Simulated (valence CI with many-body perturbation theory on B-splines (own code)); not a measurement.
The numbers below are computed, except where a source is named.
# Ra65+: input, log and results

Method: relativistic CI+MBPT: five valence electrons over a frozen Dirac-Fock core [Ar], radial functions for each j: 6 s, 6 p, 5 d, 5 f, 1 g, with the one-electron correlation potential Σ1 (screened to all orders), the two-electron term Σ2, the three-electron term Σ3, Breit, model QED; selected single and double excitations, second order for the rest, scaled by the run's own slope (own B-spline code, finite nucleus).

Command, and the settings that its task file holds:

```sh
python run_cv.py task.json out
```

```
atom Ra  Z=88  mass_number=226  rms_radius_fm=5.7211
core [Ar]
valence 3d5
avg = 1
basis = S
breit = 1
cap = 10000
capref = 1200
cscale = 1
de = 0.0
dress = 0
ecut = 272.22
eps = 2e-08
extrap = 1
h = 0.27
hh = 1
l2 = 3
lcore = 6
maxit = 60
n2 = 5
natural = 1
nlev = 20
nno = [3, 3, 3, 3, 1]
nroot = 26
nsp = [3, 3, 2, 2, 0]
pt2 = 1
qed = 1
rpa = 1
s1 = 1
s2 = 1
s3 = 1
screen = 1
tol = 2e-05
whole = 1
```

It took 20 s on 1 thread of AMD EPYC 7R43 64-Core Processor (Zen 3), on a shared host.

Log. The first blocks belong to the next ion, which gives the ionisation energy. Fields: 2J, parity (1 odd), roots, reference size, generating configurations, candidates as configurations/state functions, variational space P, stored matrix elements, Davidson steps; e2 is the range of second-order energies in hartree. The first line gives the box (bohr), its intervals, the orbitals and the steps of their self-consistent field. Window is the range of levels sought, series limit the energy at which the first omitted orbital would enter, core excitation an estimate of the first excitation out of the core, left out the lowest levels not solved, and shifts from estimates the range by which levels moved from their first estimate, all in cm⁻¹.

```
rmax 1.7 intervals 55 orbitals 40 references ['3d5', '3d4 4s', '3d4 4p'] scf 3 t 0.6
2J=0 par=0 roots 2 ref 17 generators 4 cand 1145/2051 P 579/999 nnz 0 it 0
2J=0 par=0 roots 2 ref 17 generators 4 cand 579/1069 P 1031/1895 nnz 0 it 4
   second order: generators 4 cand 127/173 e2 -0.00000 -0.00000
reference levels 556, estimated 27, window 2549597 1/cm; series limit 38994714, core excitation 3186996
2J=5 par=0 roots 6 ref 81 generators 4 cand 1421/16551 P 256/3583 nnz 3.3e+06 it 4
2J=5 par=0 roots 6 ref 81 generators 5 cand 1361/15529 P 764/9996 nnz 2.4e+07 it 7
   second order: generators 6 cand 1631/28132 e2 -0.00113 -0.00043
2J=7 par=0 roots 4 ref 72 generators 2 cand 1416/16829 P 198/3551 nnz 3.5e+06 it 4
2J=7 par=0 roots 4 ref 72 generators 3 cand 1372/15834 P 658/9996 nnz 2.5e+07 it 5
   second order: generators 3 cand 912/9389 e2 -0.00122 -0.00073
2J=11 par=0 roots 2 ref 35 generators 2 cand 1203/10545 P 257/3516 nnz 3.4e+06 it 4
2J=11 par=0 roots 2 ref 35 generators 3 cand 1143/9545 P 999/9999 nnz 2.4e+07 it 5
   second order: generators 3 cand 401/3062 e2 -0.00013 -0.00005
2J=3 par=0 roots 4 ref 67 generators 3 cand 1427/12870 P 256/3563 nnz 3.4e+06 it 4
2J=3 par=0 roots 4 ref 67 generators 3 cand 1365/11861 P 928/9996 nnz 2.2e+07 it 5
   second order: generators 4 cand 1471/24395 e2 -0.00054 -0.00031
2J=9 par=0 roots 3 ref 56 generators 3 cand 1356/14476 P 209/3541 nnz 3.4e+06 it 4
2J=9 par=0 roots 3 ref 56 generators 3 cand 1303/13475 P 747/9969 nnz 2.4e+07 it 5
   second order: generators 3 cand 765/7047 e2 -0.00064 -0.00062
2J=1 par=0 roots 3 ref 39 generators 3 cand 1236/6100 P 499/3552 nnz 3.2e+06 it 4
2J=1 par=0 roots 3 ref 39 generators 3 cand 1060/5086 P 1401/8246 nnz 1.4e+07 it 5
   second order: generators 3 cand 158/392 e2 -0.00000 -0.00000
2J=13 par=0 roots 1 ref 18 generators 1 cand 897/6189 P 343/3511 nnz 3.9e+06 it 4
2J=13 par=0 roots 1 ref 18 generators 1 cand 773/5186 P 935/7791 nnz 1.5e+07 it 4
   second order: generators 1 cand 181/906 e2 -0.00001 -0.00001
left out: unestimated 3825542, estimated 2804173, shifts from estimates -326 to 686
operators 1.3
```

The Davidson iterations converged. The settings are bad on purpose, so the numbers may not be properties of the ion.

The last digits are not significant, and no measured levels were compared; by estimate large intervals hold to a few tenths of a per cent, small ones and those within an open d or f shell to about a per cent. The list stops below the first excitations out of the core. Only levels of the ground parity were solved; by the run's estimate the other parity begins above the list, which can be wrong where configurations are misplaced.

```
Valence energy                            : -1445.492 hartree
Ionisation energy                         : 7382.6 eV (NIST: 7380 ± 30 eV (theoretical))
Reference configurations for the orbitals : 3d5, 3d4 4s, 3d4 4p
Radial orbitals                           : 40
Box radius                                : 1.736 bohr
Largest variational space                 : 9999
Lowest levels                             : (3d3/2^4 3d5/2) J=5/2 0, (3d3/2^3 3d5/2^2) J=5/2 [a] 1176900, (3d3/2^3 3d5/2^2) J=7/2 [a] 1285500, (3d3/2^3 3d5/2^2) J=11/2 1290700, (3d3/2^3 3d5/2^2) J=3/2 [a] 1311200, (3d3/2^3 3d5/2^2) J=9/2 1356100, (3d3/2^3 3d5/2^2) J=5/2 [b] 1401200, (3d3/2^3 3d5/2^2) J=7/2 [b] 1441900, (3d3/2^3 3d5/2^2) J=1/2 1456000, (3d3/2^3 3d5/2^2) J=3/2 [b] 1640600, (3d3/2^2 3d5/2^3) J=5/2 2450600, (3d3/2^2 3d5/2^3) J=11/2 2535800, (3d3/2^2 3d5/2^3) J=7/2 2540300 cm⁻¹
```

Levels are named by their leading jj configuration (3d3/2^4 stands for four electrons in 3d with j = 3/2), which in mixed levels can hold well under half, so a name can repeat and another be missing. Letters in brackets count levels of one name in rising energy.
